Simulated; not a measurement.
Results of a calculation; reference values are marked as such.
Species: Lr78+. Configuration: [Ar] 3d7. Code: a radial shooting solver on a logarithmic mesh with Libxc functionals. Model: scalar-relativistic Kohn-Sham, r2SCAN, spin-polarised, spherical densities, finite nucleus; open shells are filled with parallel spins first (spin-orbit coupling, left out, can overturn this in heavy ions); meta-GGA in the generalised Kohn-Sham scheme; Fermi nuclear charge, rms radius 5.95 fm (estimated from 0.836 A^(1/3) + 0.57 fm).

Local quantities along the radius. ELF = 1/(1 + alpha^2) is the electron localisation function; alpha = (tau - tau_W)/tau_unif compares the Pauli kinetic energy density with that of the uniform gas (summed over spins); 4 pi r^2 rho is in e/bohr; s = |grad rho|/(2 (3 pi^2)^(1/3) rho^(4/3)) is the reduced gradient. tau is taken from the large components.

r (bohr)    ELF    alpha  4 pi r^2 rho       s
0.001037  1.000  0.01898         42.44  0.9397
0.001277  1.000  0.02202         53.24  0.8637
0.001585  0.999  0.02629         66.49  0.8011
0.001967  0.999  0.03229         81.67  0.7540
0.002442  0.998  0.04101         98.33  0.7215
0.003006  0.997  0.05361         114.9  0.7033
0.003731  0.995  0.07417         131.2  0.6978
0.00463   0.988   0.1084         144.6  0.7058
0.005747  0.972   0.1684         152.8  0.7259
0.007132  0.928   0.2785         154.1  0.7538
0.008781  0.818   0.4722         148.8  0.7753
0.0109    0.603   0.8122         139.2  0.7614
0.01353   0.396    1.235         131.6  0.6649
0.01679   0.335    1.409         133.5  0.4855
0.02067   0.431    1.148         149.0  0.3353
0.02565   0.626   0.7737         175.0  0.2934
0.03184   0.757   0.5665         196.3  0.3494
0.03951   0.762   0.5582         194.6  0.4541
0.04865   0.611   0.7972         168.4  0.5498
0.06038   0.355    1.349         136.8  0.5173
0.07494   0.335    1.410         129.1  0.3044
0.093     0.587   0.8389         143.8  0.2421
0.1145    0.768   0.5492         144.4  0.3804
0.1421    0.793   0.5115         106.5  0.6561
0.1764    0.671   0.7009         51.52   1.165
0.2189    0.332    1.419         15.00   2.284
0.2695    0.053    4.213         2.576   5.090
0.3345    0.002    21.38        0.2017   14.50
0.4151    0.000    197.9      0.006498   54.65

On this mesh the ELF has minima near r = 0.017, 0.068 bohr, which separate the shells, and maxima near 0.035 (0.78), 0.13 (0.80).

Timing: the calculation behind this took 0.16 s of wall time on one thread of Arm Neoverse N1. The host was shared with other jobs, which can slow a run.
